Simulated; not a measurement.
Calculated with an electronic-structure code (gas phase, PBE0-D4/def2-TZVP geometries, no zero-point term in ΔE). CCSD(T)/CBS adds triple-zeta CCSD(T) − MP2 to the extrapolated MP2 energy (def2 sets, frozen cores). This one scheme is used for every species. One conformer a species, not always the lowest.

`OC(F)B([SiH3])Cl` + `O[SiH2]O` → `O[SiH2]OC(O)F` + `[SiH3]BCl`  (substitution at a C–B bond)

```
        level  ΔE (eV)
 HF/CBS(def2)    -0.07
MP2/CBS(def2)     0.20
```

(1) What does CCSD(T)/CBS give? (An estimate is asked.)

Largest T1 diagnostic among the species: 0.014.

## Answers

(1) Computed: +0.16 eV. The listed levels differ from it by -0.23, 0.04 eV.

In def2-TZVPP, CCSD(T) changes the Hartree–Fock value by +0.18 eV (the triples alone add +0.01 eV) and MP2 changes it by +0.22 eV. From PBE to PBE0 (25 % exact exchange), in def2-TZVPP and without D4, ΔE moves by −0.06 eV.

CCSD(T)/CBS has its own doubt, a few kJ/mol and more with outer-core shells, so smaller differences from it don't rank the levels.

Wall times of runs on species here: CCSD(T)/def2-TZVPP single point (4 runs), 2.2 s to 6.3 min each. They ran on 2 to 4 threads of AMD EPYC 7R13 or Arm Neoverse V1, plus one NVIDIA H100 GPU for one of the runs. Shared hosts and GPUs; development build.
